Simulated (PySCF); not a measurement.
Isomers of C7H11FOS.

All values: PBE0/pcSseg-1 (PySCF) at GFN2-xTB geometries, gas phase, one conformer each.

Problem. Rank by the lowest IAO charge on any atom, highest value first.
A. `[CH3:1][S:2]/[C:3](=[CH:4]\[F:5])[C@@H:6]([CH3:7])[C:8]([CH3:9])=[O:10]` with C1–S2–C3–C4 -5°, S2–C3–C6–C7 122°, C3–C6–C8–C9 87°
B. `[CH:1]#[C:2][C@@:3]([CH3:4])([F:5])[S:6][CH2:7][O:8][CH2:9][CH3:10]` with C2–C3–S6–C7 38°, C3–S6–C7–O8 -79°, S6–C7–O8–C9 -67°, C7–O8–C9–C10 174°
C. `[CH2:1]=[C:2]([F:3])[C@H:4]1[CH2:5][CH2:6][S@:7](=[O:8])[CH2:9][CH2:10]1` with C1–C2–C4–C5 117°, C2–C4–C5–C6 71°, C4–C5–C6–S7 66°, C5–C6–S7–O8 45°, C6–S7–C9–C10 62°

Solution. B (-0.425 e), A (-0.505 e), C (-0.918 e).

Problem. Rank by HOMO–LUMO gap, highest first.
A. `[CH2:1]=[C:2]([F:3])[C@H:4]1[CH2:5][CH2:6][S@:7](=[O:8])[CH2:9][CH2:10]1` with C1–C2–C4–C5 117°, C2–C4–C5–C6 71°, C4–C5–C6–S7 66°, C5–C6–S7–O8 45°, C6–S7–C9–C10 62°
B. `[CH3:1][S:2]/[C:3](=[CH:4]\[F:5])[C@@H:6]([CH3:7])[C:8]([CH3:9])=[O:10]` with C1–S2–C3–C4 -5°, S2–C3–C6–C7 122°, C3–C6–C8–C9 87°
C. `[CH3:1][CH2:2][CH2:3][C:4]1=[CH:5][CH2:6][C@@H:7]([F:8])[S@@:9]1=[O:10]` with C1–C2–C3–C4 -178°, C2–C3–C4–C5 -117°, C4–C5–C6–C7 -13°, C5–C6–C7–F8 -96°, C6–C7–S9–O10 87°, C3–C4–S9–C7 -170°

Solution. A (6.86 eV), C (6.15 eV), B (5.68 eV).

Problem. Rank by LUMO energy, lowest first.
A. `[CH3:1][CH2:2][CH2:3][C:4]1=[CH:5][CH2:6][C@@H:7]([F:8])[S@@:9]1=[O:10]` with C1–C2–C3–C4 -178°, C2–C3–C4–C5 -117°, C4–C5–C6–C7 -13°, C5–C6–C7–F8 -96°, C6–C7–S9–O10 87°, C3–C4–S9–C7 -170°
B. `[CH2:1]=[C:2]([F:3])[C@H:4]1[CH2:5][CH2:6][S@:7](=[O:8])[CH2:9][CH2:10]1` with C1–C2–C4–C5 117°, C2–C4–C5–C6 71°, C4–C5–C6–S7 66°, C5–C6–S7–O8 45°, C6–S7–C9–C10 62°
C. `[CH:1]#[C:2][C@@:3]([CH3:4])([F:5])[S:6][CH2:7][O:8][CH2:9][CH3:10]` with C2–C3–S6–C7 38°, C3–S6–C7–O8 -79°, S6–C7–O8–C9 -67°, C7–O8–C9–C10 174°

Solution. A (-0.58 eV), C (-0.16 eV), B (0.25 eV).

All values together:

```json
{"SMILES": "C#C[C@@](C)(F)SCOCC", "μ (D)": "2.49", "HOMO (eV)": "-6.95", "LUMO (eV)": "-0.16", "lowest IAO charge (e)": "-0.425 (C)", "highest IAO charge (e)": "+0.244 (C)", "lowest Hirshfeld charge (e)": "-0.131 (C)", "highest Hirshfeld charge (e)": "+0.112 (C)"}
{"SMILES": "CCCC1=CC[C@@H](F)[S@@]1=O", "μ (D)": "3.35", "HOMO (eV)": "-6.73", "LUMO (eV)": "-0.58", "lowest IAO charge (e)": "-0.905 (O)", "highest IAO charge (e)": "+1.064 (S)", "lowest Hirshfeld charge (e)": "-0.375 (O)", "highest Hirshfeld charge (e)": "+0.324 (S)"}
{"SMILES": "CS/C(=C\\F)[C@@H](C)C(C)=O", "μ (D)": "2.25", "HOMO (eV)": "-6.28", "LUMO (eV)": "-0.61", "lowest IAO charge (e)": "-0.505 (C)", "highest IAO charge (e)": "+0.400 (C)", "lowest Hirshfeld charge (e)": "-0.226 (O)", "highest Hirshfeld charge (e)": "+0.175 (C)"}
{"SMILES": "C=C(F)[C@H]1CC[S@](=O)CC1", "μ (D)": "2.98", "HOMO (eV)": "-6.61", "LUMO (eV)": "0.25", "lowest IAO charge (e)": "-0.918 (O)", "highest IAO charge (e)": "+1.067 (S)", "lowest Hirshfeld charge (e)": "-0.357 (O)", "highest Hirshfeld charge (e)": "+0.326 (S)"}
```

Conformers: `[CH:1]#[C:2][C@@:3]([CH3:4])([F:5])[S:6][CH2:7][O:8][CH2:9][CH3:10]` with C2–C3–S6–C7 38°, C3–S6–C7–O8 -79°, S6–C7–O8–C9 -67°, C7–O8–C9–C10 174°; `[CH3:1][CH2:2][CH2:3][C:4]1=[CH:5][CH2:6][C@@H:7]([F:8])[S@@:9]1=[O:10]` with C1–C2–C3–C4 -178°, C2–C3–C4–C5 -117°, C4–C5–C6–C7 -13°, C5–C6–C7–F8 -96°, C6–C7–S9–O10 87°, C3–C4–S9–C7 -170°; `[CH3:1][S:2]/[C:3](=[CH:4]\[F:5])[C@@H:6]([CH3:7])[C:8]([CH3:9])=[O:10]` with C1–S2–C3–C4 -5°, S2–C3–C6–C7 122°, C3–C6–C8–C9 87°; `[CH2:1]=[C:2]([F:3])[C@H:4]1[CH2:5][CH2:6][S@:7](=[O:8])[CH2:9][CH2:10]1` with C1–C2–C4–C5 117°, C2–C4–C5–C6 71°, C4–C5–C6–S7 66°, C5–C6–S7–O8 45°, C6–S7–C9–C10 62°.

Timing: 4 timed runs behind this (PBE0/pcSseg-1 NMR shielding; inputs of 21 atoms) needed 51 to 89 s of wall time each, on one thread of various Arm Neoverse and Intel Xeon processors (where recorded). Some hosts were shared, so the times are rough.
